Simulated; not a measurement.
The actinium ion Ac46+, configuration [Kr] 4d7. Method: scalar-relativistic Kohn-Sham, r2SCAN, spin-polarised, spherical densities, finite nucleus; open shells are filled with parallel spins first (spin-orbit coupling, left out, can overturn this in heavy ions); meta-GGA in the generalised Kohn-Sham scheme; Fermi nuclear charge, rms radius 5.6697 fm; computed with a radial shooting solver on a logarithmic mesh with Libxc functionals.

Radial electron density D(r) = 4 pi r^2 rho(r):

r (bohr)  D(r) (e/bohr)  spin D(r)
0.002097          47.08  -0.000282
0.002666          61.20  -0.000358
0.003389          77.35  -0.000436
0.004309          94.38  -0.000501
0.005477          110.3  -0.000511
0.006963          122.1  -0.000362
0.008852          127.3   0.000275
0.01125           124.6    0.00247
0.01431           117.1    0.00965
0.01819           112.4     0.0321
0.02312           119.8     0.0983
0.02916           141.0      0.268
0.03706           165.8      0.684
0.04712           172.1       1.54
0.0599            153.1       2.92
0.07614           134.9       4.43
0.0968            145.2       4.80
0.1231            158.8       2.83
0.1564            127.6      0.150
0.1989            76.15       1.66
0.2528            64.40       8.32
0.3188            67.64       12.1
0.4053            41.82       8.19
0.5152            11.92       2.54
0.655             1.372      0.326
0.8327          0.05355     0.0143
1.059         0.0005557   0.000166

D(r) has 4 maxima, at r = 0.00914, 0.0442, 0.120, 0.299 bohr, and minima at 0.0182, 0.0793, 0.237 bohr, inside which lie 1.85, 10.96, 29.14 electrons.

Cost: the run behind this needed 0.15 s (wall time) on one thread (processor not recorded).
